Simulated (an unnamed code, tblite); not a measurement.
Cost and result up the ladder for cis-Ni(NH3)2(tfac)2 (C₁₀H₁₄F₆N₂NiO₄) (37 atoms). Total charge 0; triplet. Geometry: PBE-D4/def2-SVP.

Cartesian coordinates in Å:
```
Ni -0.9278 0.0341 0.8169
N -2.4829 -1.3262 1.1563
H -2.2615 -1.8915 1.9872
H -2.4478 -1.9596 0.3461
H -3.4492 -0.9850 1.2365
N -1.4676 1.5068 2.2134
H -1.8561 1.2762 3.1367
H -2.1348 2.1196 1.7230
H -0.6159 2.0632 2.3680
O -0.2948 -1.2003 -0.6826
C -0.2134 -0.8046 -1.8886
C 0.7420 -1.5651 -2.7831
C -0.9155 0.3080 -2.4396
C -1.7720 1.1439 -1.7107
C -2.5071 2.2734 -2.4581
F -3.8479 2.0948 -2.3704
F -2.1935 2.3480 -3.7718
F -2.2215 3.4713 -1.9003
O -2.0592 1.1108 -0.4705
H 0.8179 -2.6169 -2.4486
H 1.7463 -1.1027 -2.6729
H 0.4609 -1.5185 -3.8523
H -0.7764 0.5279 -3.5048
O 0.1276 -1.0673 2.1578
C 1.3916 -1.1967 2.1047
C 1.9823 -2.3438 2.9007
C 2.2721 -0.3787 1.3401
C 1.8600 0.7077 0.5515
C 2.9222 1.4212 -0.3096
F 2.7194 1.1182 -1.6195
F 4.1934 1.0646 -0.0071
F 2.8316 2.7596 -0.1842
O 0.6947 1.1890 0.3960
H 1.8525 -3.2848 2.3242
H 1.4272 -2.4653 3.8510
H 3.0610 -2.2138 3.1073
H 3.3424 -0.6174 1.3574
```

The unnamed code on 2 threads of AMD EPYC 7R13 on a shared host and a share (18 GiB) of an NVIDIA H100 80GB HBM3; xTB runs through tblite. Times are rough, summed over both states, and most runs start from the orbitals of an earlier one. PBE0-D4/def2-TZVP serves as the yardstick here, not as an exact answer. The other state is a quartet, and no other spin of it was run.

The xTB rows come from tblite. Single mean-field runs in def2-TZVP are fitted with def2-universal-jkfit.

Run but left out: HF/def2-TZVP (charge +1 quartet: ⟨S²⟩ 4.10, where a pure state has 3.75).

Raw xTB energies of ions are shifted by several eV, and xTB has no spin-polarisation term.

```tsv
level	functions	wall time	vertical IE (eV)	difference from PBE0-D4/def2-TZVP (eV)	remarks
GFN2-xTB	111	–	12.48	4.68	–
GFN1-xTB	125	–	13.45	5.65	–
LDA (SPW92)/def2-TZVP	811	14 s	7.23	-0.57	lower spin may lie lower (+1 quartet)
revPBE-D4/def2-TZVP	811	18 s	7.07	-0.72	–
PBE-D4/def2-TZVP	811	19 s	7.09	-0.71	–
r2SCAN-D4/def2-TZVP (with forces)	811	26 s	7.38	-0.42	–
PBE0-D4/def2-TZVP (with forces)	811	27 s	7.80	0.00	–
```
